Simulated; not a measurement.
Species: neutral arsenic. Configuration: [Ar] 3d10 4s2 4p2.75 5p0.25 (fractional occupations, a model configuration).

Method: scalar-relativistic Kohn-Sham, SCAN, spin-unpolarised, spherical densities, finite nucleus; meta-GGA in the generalised Kohn-Sham scheme; Fermi nuclear charge, rms radius 4.0968 fm; computed with a radial shooting solver on a logarithmic mesh with Libxc functionals.

Energy parts (eV):
total: -61533.452
kinetic: 62719.578
electron-nucleus: -148260.826
Hartree: 26296.276
exchange-correlation: -2288.480

Orbitals (lengths in bohr, moments of r in powers of bohr; <r^-3> diverges for s and p1/2):
| orbital | occ. | eigenvalue (eV) | <r> | <r^-3> | <1/r> |
|---|---|---|---|---|---|
| 1s | 2 | -11753.62 | 0.04551 | - | 33.46 |
| 2s | 2 | -1502.129 | 0.2025 | - | 7.385 |
| 2p | 6 | -1315.026 | 0.1772 | 1107 | 7.221 |
| 3s | 2 | -197.7376 | 0.5970 | - | 2.388 |
| 3p | 6 | -139.0776 | 0.6163 | 153.2 | 2.232 |
| 3d | 10 | -43.2583 | 0.6775 | 16.89 | 1.908 |
| 4s | 2 | -16.6097 | 1.936 | - | 0.6789 |
| 4p | 2.75 | -6.7055 | 2.461 | 8.862 | 0.5303 |
| 5p | 0.25 | -0.4287 | 14.56 | 0.08352 | 0.08063 |

The highest occupied level is 5p at -0.429 eV. The electron density at the nucleus is 3.597e+04 e/bohr^3 (large components only). Summed over all electrons, <r^2> = 97.34 bohr^2, which gives a Langevin (diamagnetic) susceptibility term of -77.1 x 10^-6 cm^3/mol.

Empty levels of this run are not shown, since the potential may be unsettled where no density lies.

Run time: the calculation behind this took 0.12 s (wall time) on one thread (processor not recorded).
